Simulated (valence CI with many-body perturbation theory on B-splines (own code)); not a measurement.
Rg XXXI: one-electron terms

Calculated by configuration interaction combined with many-body perturbation theory (CI+MBPT): three valence electrons over a frozen Dirac-Fock core [Xe] 4f14 5d10, a basis of 7 s, 7 p, 7 d, 7 f, 4 g, 2 h functions for each j, with the one-electron correlation potential Σ1 (screened to all orders), the two-electron term Σ2, the three-electron term Σ3, Breit, model QED; selected single and double excitations, second order for the rest, scaled by the run's own slope (own B-spline code, finite nucleus).

The last digits are not significant, and no measured levels were compared; by estimate large intervals hold to a few tenths of a per cent, small ones and those within an open d or f shell to about a per cent. Excitations out of the core, of the other parity, are not computed and may begin above about 158 eV (a cautious bound); beyond it only levels of the ground parity were kept, without lifetimes. The start configuration was taken from a lighter ion of the sequence.

These are the spectroscopic orbitals of the CI (the correlating ones are not listed), shaped by the core and the other valence electrons. h is the expectation value of the core's Dirac-Fock operator, without the valence repulsion; Σ1 is computed up to l = 3 at one energy for each symmetry, that of its lowest orbital but kept below the first core excitation, so for empty shells it is not the orbital's own correlation shift; Breit and QED include the response of the core.

```
Orbital  h (hartree)  Σ1 (cm⁻¹)  Breit (cm⁻¹)  QED (cm⁻¹)  ⟨r⟩ (bohr)
  6s1/2      -32.284     -28038          7224        5698      0.7986
  7s1/2      -20.595      -9324          3579        2797       1.247
  8s1/2      -14.363      -4547          2000        1589       1.790
  6p1/2      -30.413     -29315         11015        1094      0.8230
  7p1/2      -19.616      -9730          5569         552       1.284
  8p1/2      -13.781      -4778          3102         319       1.840
  6p3/2      -27.244     -23245          4075        1104      0.9247
  7p3/2      -17.995      -8568          2205         598       1.402
  8p3/2      -12.823      -4342          1584         355       1.981
  6d3/2       -24.45     -18262          3256        -258      0.9769
  7d3/2      -16.455      -7588          1801        -136       1.483
  8d3/2      -11.883      -4088          1105       -81.7       2.086
  6d5/2      -23.919     -16594          1996       -54.6       1.001
  7d5/2      -16.167      -7086          1120       -25.9       1.511
  8d5/2      -11.707      -3864           717       -14.7       2.119
  5f5/2      -33.069     -25578          1336        -897      0.5992
  6f5/2      -20.509     -12809           772        -325       1.078
  5f7/2      -32.752     -24259          -294        -644      0.6077
  6f7/2      -20.361     -12640           113        -225       1.087
  5g7/2      -25.096                    -1284        -411      0.6552
  5g9/2      -25.056                    -1896        -351      0.6583
```

Among the shells of the start configuration 5f1 6s2, Σ1 is largest in size for 6s1/2, where it is 0.40 % of h.

Lowest root of each symmetry, sizes in configuration state functions:

```
   J  Parity  Roots  Reference  Variational  Second order  Change by selected CI (cm⁻¹)  Change by second order (cm⁻¹)
 1/2    even     11         63         6495          8000                         -4817                              0
 3/2    even     20        114        11667         17739                         -2515                              0
 5/2    even     24        146        14721         22099                         -2763                              0
 7/2    even     26        148        15417         21113                         -1805                              0
 9/2    even     22        127        13975         19540                         -2059                              0
11/2    even     16         91        11025         17448                         -1713                              0
13/2    even     12         60         7910         10786                         -2217                             -1
15/2    even      8         32         5057          6086                         -1622                              0
17/2    even      5         16         3415           884                         -1715                              0
19/2    even      3          6         1781          1583                         -1473                              0
21/2    even      2          2          782           864                         -1800                              0
 1/2     odd     12         58         5699          7623                         -4652                             -1
 3/2     odd     22        102         9683         14440                         -3998                              0
 5/2     odd     26        119        11798         20024                         -4716                              0
 7/2     odd     27        119        12682         19524                         -3347                              0
 9/2     odd     23        102        11337         18877                         -2466                              0
11/2     odd     17         77         9271         16206                         -2088                              0
13/2     odd     10         47         7207         11446                         -2594                              0
15/2     odd      6         25         4513          8025                         -2823                              0
17/2     odd      2          8         2306          3913                         -3087                             -1
```

Cost: the run behind this took 2.2 min (wall time) on one thread of Intel Xeon at 2.3 GHz. The host was shared, so the time is rough.
